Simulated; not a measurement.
Reaction (ligand exchange at the Si–C bond): `CCOC[SiH3]` + `[NH2][Zn][OH]` → `[NH2][Zn][O][SiH3]` + `CCOC`

Isolated molecules relaxed with PBE0-D4/def2-TZVP; ΔE leaves out vibrations. CCSD(T)/CBS is the MP2 limit (def2-TZVPP, def2-QZVPP) plus CCSD(T) − MP2 in def2-TZVPP, frozen cores. Scalar relativity is left out up to krypton. Each species was taken in one conformer, which may not be the lowest.

`CCOC[SiH3]`:

```xyz
15

C     1.890    0.620    0.997
C     0.832    1.303    0.155
O     0.098    0.414   -0.660
C    -0.826   -0.384    0.041
Si   -1.820   -1.385   -1.213
H     2.474    1.367    1.540
H     1.453   -0.055    1.736
H     2.570    0.046    0.364
H     1.301    2.009   -0.534
H     0.141    1.872    0.795
H    -0.331   -1.071    0.743
H    -1.509    0.239    0.641
H    -2.560   -0.481   -2.131
H    -0.920   -2.261   -2.005
H    -2.794   -2.231   -0.470
```

`[NH2][Zn][OH]`:

```xyz
6

N    -0.224    0.762   -1.202
Zn   -0.142   -0.302    0.260
O    -0.277   -1.439    1.611
H     0.508    0.632   -1.887
H    -0.308    1.754   -1.025
H     0.443   -1.408    2.243
```

`[NH2][Zn][O][SiH3]`:

```xyz
9

N    -1.395    2.501   -0.374
Zn   -0.315    1.056   -0.269
O     0.876   -0.243   -0.266
Si    1.117   -1.774    0.208
H    -2.250    2.369   -0.897
H    -1.640    2.927    0.510
H     0.769   -1.970    1.647
H     0.289   -2.731   -0.582
H     2.549   -2.134    0.024
```

`CCOC`:

Cartesian coordinates in Å:
```
C -0.659 -1.267 1.088
C -0.510 -0.067 0.188
O 0.826 0.018 -0.239
C 1.047 1.111 -1.083
H -0.007 -1.176 1.960
H -0.392 -2.182 0.556
H -1.691 -1.356 1.435
H -0.792 0.855 0.721
H -1.177 -0.152 -0.684
H 2.100 1.104 -1.367
H 0.434 1.050 -1.994
H 0.821 2.063 -0.581
```

| species | HF/def2-QZVPP energy (Eh) |
| --- | --- |
| `CCOC[SiH3]` | -483.30379 |
| `[NH2][Zn][OH]` | -1908.98857 |
| `[NH2][Zn][O][SiH3]` | -2199.15844 |
| `CCOC` | -193.19603 |

Question: Work out ΔE.

Answer: ΔE = (-2199.15844) + (-193.19603) − (-483.30379) − (-1908.98857) = -0.06211 Eh = -163.1 kJ/mol. CCSD(T)/CBS gives -129.7 kJ/mol.

Question: What do rigid-rotor, harmonic-oscillator terms from PBE0-D4/def2-TZVP frequencies (298.15 K, 1 bar) make of the CCSD(T)/CBS value? (An estimate is asked.)

Answer: The calculation gave: ΔZPE = +4.1 kJ/mol, ΔH = -125.2 kJ/mol, ΔS = 22 J/(mol·K), ΔG = -131.8 kJ/mol. Modes under 50 cm⁻¹ make the entropy rough.

Largest T1 diagnostic among the species: 0.017.

From r2SCAN to r2SCAN0 (25 % exact exchange), in def2-TZVPP and without D4, ΔE moves by −5.4 kJ/mol. In def2-TZVPP, CCSD(T) changes the Hartree–Fock value by +29.9 kJ/mol (the triples alone add +4.1 kJ/mol) and MP2 by +28.1 kJ/mol.

Wall times of runs on species here (6 to 15 atoms): PBE0-D4/def2-TZVPP single point (4 runs), 2.3 to 4.3 s each; PBE0-D4/def2-TZVP relaxation (4 runs), 23 s to 2.1 min each; MP2/def2-QZVPP single point (2 runs), 33 to 48 s each; PBE0-D4/def2-TZVP vibrational analysis (4 runs), 65 s to 5.2 min each; CCSD(T)/def2-TZVPP single point (2 runs), 2.8 to 13 min each. They ran on 2 to 4 threads of Arm Neoverse V1 or Arm Neoverse V2 (where recorded). Some hosts were shared with other jobs. The program was a development build.
